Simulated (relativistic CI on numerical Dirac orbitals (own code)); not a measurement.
**K³⁺ to Fr³⁺: a trend down a group**

Method of calculation: Dirac-Coulomb-Breit CI, orbitals from a KLI potential per configuration, QED by a radiative potential, unscaled Slater integrals (own radial code, finite nucleus).

Each species is treated in one configuration, given outside its closed core. Radial values are for the open shell of highest l, unscaled and averaged over j; ζ includes the Breit term. Labels give the leading LS character, summed over repeated terms.

| Ion | Configuration | Its lowest level | LS weight (%) | ζ (cm⁻¹) | ⟨r⟩ (bohr) | ⟨r²⟩ (bohr²) | g_J | g√(J(J+1)) |
| --- | --- | --- | --- | --- | --- | --- | --- | --- |
| K³⁺ | 3p⁴ | ³P2 | 100 | 1612 | 1.301 | 1.967 | 1.499 | 3.67 |
| Rb³⁺ | 4p⁴ | ³P2 | 96 | 5432 | 1.584 | 2.858 | 1.482 | 3.63 |
| Cs³⁺ | 5p⁴ | ³P2 | 89 | 10250 | 1.933 | 4.203 | 1.447 | 3.54 |
| Fr³⁺ | 6p⁴ | ³P2 | 77 | 29540 | 2.084 | 4.865 | 1.385 | 3.39 |

ζ grows 18-fold down the group, which carries the coupling from LS towards jj.

Cost: 4 timed runs behind this took 0.08 to 0.22 s of wall time each, on one thread (processor not recorded).
